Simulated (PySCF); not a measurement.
**Computed structure and properties of La(mal)3**

System: La(mal)3 (singlet); start: template (D3). Method: PySCF 2.14.0, RKS TPSS, La lcecp-1-SVP with ECP46, O def2-SVP, C def2-SVP, H def2-SVP; non-relativistic Hamiltonian with scalar-relativistic core potentials where named; density fitting; no spin-orbit coupling.

Input of the relaxation:

```python
mol = gto.M(atom='''
La    -0.00000     0.00000     0.00000
O      2.14327    -0.70002     1.21240
O      2.14327     0.70002    -1.21240
C      3.40327    -0.62001     1.07390
C      3.40328     0.62000    -1.07390
C      4.06327    -0.00000     0.00000
H      4.00326    -1.08501     1.87930
H      4.00327     1.08500    -1.87930
H      5.14327    -0.00000     0.00000
O     -0.46540     2.20614     1.21240
O     -1.67787     1.50612    -1.21240
C     -1.16469     3.25733     1.07390
C     -2.23858     2.63732    -1.07390
C     -2.03163     3.51890    -0.00000
H     -1.06199     4.00943     1.87930
H     -2.94127     2.92443    -1.87930
H     -2.57163     4.45420    -0.00000
O     -1.67787    -1.50612     1.21240
O     -0.46540    -2.20613    -1.21240
C     -2.23858    -2.63732     1.07390
C     -1.16470    -3.25733    -1.07390
C     -2.03164    -3.51889     0.00000
H     -2.94128    -2.92442     1.87930
H     -1.06199    -4.00943    -1.87930
H     -2.57164    -4.45420     0.00000''',
    basis={'La': 'lcecp-1-SVP', 'O': 'def2-SVP', 'C': 'def2-SVP', 'H': 'def2-SVP'},
    ecp={'La': 'lcecp-1-SVP'},
    charge=0, spin=0)
mf = dft.RKS(mol, xc='TPSS')
mf.grids.atom_grid = (50, 194)  # f atoms: unpruned, at least (60, 302)
mf = mf.density_fit()  # fitting sets: La AutoAux, O def2-universal-JKFIT, C def2-universal-JKFIT, H def2-universal-JKFIT
mf.conv_tol = 1e-08; mf.max_cycle = 55
mf.kernel(dm0)  # dm0: converged density of the start geometry
# quasi-Newton relaxation in Cartesian coordinates to a largest gradient under 0.00045 Eh/bohr, steps kept in the point group
```

Run from Python with OMP_NUM_THREADS=8; the lines above give its settings. Where DIIS fails, smearing, a level shift and second-order steps follow.
It took 6.5 min on 8 threads of Arm Neoverse V1, with other jobs on the host, from the converged density of the start.

Course of the relaxation:

| step | energy above end (eV) | largest force component within the symmetry (eV/Å) |
| --- | --- | --- |
| 0 | 0.5083 | 1.149 |
| 1 | 0.2692 | 0.474 |
| 2 | 0.1034 | 0.299 |
| 3 | 0.0929 | 0.345 |
| 4 | 0.0295 | 0.151 |
| 5 | 0.0140 | 0.073 |
| 6 | 0.0106 | 0.053 |
| 7 | 0.0075 | 0.029 |
| 8 | 0.0062 | 0.032 |
| 9 | 0.0051 | 0.038 |
| 10 | 0.0036 | 0.044 |
| 11 | 0.0016 | 0.044 |
| 12 | 0.0001 | 0.029 |
| 13 | 0.0000 | 0.013 |
| 14 | 0.0000 | 0.003 |

Relaxed geometry (D3):

```xyz
25

La    0.0000    0.0000    0.0000
O     1.9865   -0.5141    1.3181
O     1.9865    0.5141   -1.3181
C     3.2492   -0.4521    1.1547
C     3.2492    0.4521   -1.1547
C     3.9178    0.0000    0.0000
H     3.8775   -0.7893    2.0073
H     3.8775    0.7893   -2.0073
H     5.0119    0.0000    0.0000
O    -0.5481    1.9774    1.3181
O    -1.4384    1.4633   -1.3181
C    -1.2331    3.0399    1.1547
C    -2.0161    2.5878   -1.1547
C    -1.9589    3.3929    0.0000
H    -1.2552    3.7527    2.0073
H    -2.6223    2.9634   -2.0073
H    -2.5059    4.3404    0.0000
O    -1.4384   -1.4633    1.3181
O    -0.5481   -1.9774   -1.3181
C    -2.0161   -2.5878    1.1547
C    -1.2331   -3.0399   -1.1547
C    -1.9589   -3.3929    0.0000
H    -2.6223   -2.9633    2.0073
H    -1.2552   -3.7527   -2.0073
H    -2.5059   -4.3404    0.0000
```

```json
{"contact": "La1–O3 (mal)", "Å": "2.439"}
{"contact": "La1–O11 (mal)", "Å": "2.439"}
{"contact": "La1–O18 (mal)", "Å": "2.439"}
```

On the finer grid (75, 302):

```yaml
HOMO: -5.71 eV
LUMO: -2.37 eV
Dipole_about_the_centre_of_mass: 0.00 D
Set_of_Mulliken_populations_of_La1_outside_the_core_potential: s 2.18, p 6.29, d 1.13, f 0.08
D3_BJ_dispersion_energy_not_in_the_energies: -0.942 eV
```

```tsv
atom	Mulliken (e)	Löwdin (e)	spin (e)
La1	1.33	0.70	0.00
O2	-0.40	-0.20	0.00
O3	-0.40	-0.20	0.00
C4	0.23	0.15	0.00
C5	0.23	0.15	0.00
C6	-0.16	-0.18	0.00
H7	0.02	0.02	0.00
H8	0.02	0.02	0.00
H9	0.01	0.03	0.00
O10	-0.40	-0.20	0.00
O11	-0.40	-0.20	0.00
C12	0.23	0.15	0.00
C13	0.23	0.15	0.00
C14	-0.16	-0.18	0.00
H15	0.02	0.02	0.00
H16	0.02	0.02	0.00
H17	0.01	0.03	0.00
O18	-0.40	-0.20	0.00
O19	-0.40	-0.20	0.00
C20	0.23	0.15	0.00
C21	0.23	0.15	0.00
C22	-0.16	-0.18	0.00
H23	0.02	0.02	0.00
H24	0.02	0.02	0.00
H25	0.01	0.03	0.00
```

The large-core potential holds the 4f shell empty.

No frequency check is given here. The steps kept the symmetry D3 of the start, so a lower state may lie off it.

Taking off one mal (charge -1, singlet; the rest: singlet) in vacuum, both parts rigid, costs 8.19 eV; the small basis without counterpoise inflates it. Most of it is the attraction of opposite charges; other ways to part are cheaper, and one spin state was tried for the rest.

Rigid scan of mal along the line from its metal, all other atoms held (where the atom bridges, its other bond changes as well):

distance to the donors' midpoint (Å), energy (eV) and a bar:
```
     1.69      0.701 #########
     1.79      0.283 ####
     1.89      0.065 #
     1.99      0.000 
     2.09      0.053 #
     2.19      0.191 ##
     2.39      0.623 ########
     2.69      1.417 ##################
     3.09      2.423 ##############################
```

One start shape was tried, so this needn't be the lowest isomer.
